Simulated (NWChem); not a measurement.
System: BNH5Cl; SMILES of its parts BCl.N

```xyz
8

B     -0.8110    -0.4023     0.0000
H     -1.4403    -0.5873     1.0350
H     -1.4401    -0.5875    -1.0351
Cl     0.1223     1.2117     0.0000
N      0.3775    -1.5256     0.0004
H      0.9806    -1.4090    -0.8287
H      0.0030    -2.4866     0.0014
H      0.9813    -1.4074     0.8287
```
Atoms are numbered in this order, from 1.

Program: NWChem. Pople sets run with spherical d functions. The geometry was optimised at PBE-D3(BJ)/def2-SVP. B3LYP is NWChem's, with the RPA form of VWN correlation. Atomic charges in e: unrestrained fits to the electrostatic potential beside Mulliken populations; buried atoms are poorly determined by the fit.

For level B3LYP/def2-SVP:

```yaml
ESP B1: 0.22
Mulliken B1: -0.02
ESP Cl4: -0.33
Mulliken Cl4: -0.27
ESP N5: -0.20
Mulliken N5: 0.02
```

Problem. Estimate the same quantities for level Hartree-Fock/6-31G*.

Solution. 
| Item | Value |
|---|---|
| ESP B1 | 0.47 |
| Mulliken B1 | 0.24 |
| ESP Cl4 | -0.44 |
| Mulliken Cl4 | -0.38 |
| ESP N5 | -0.34 |
| Mulliken N5 | -0.97 |
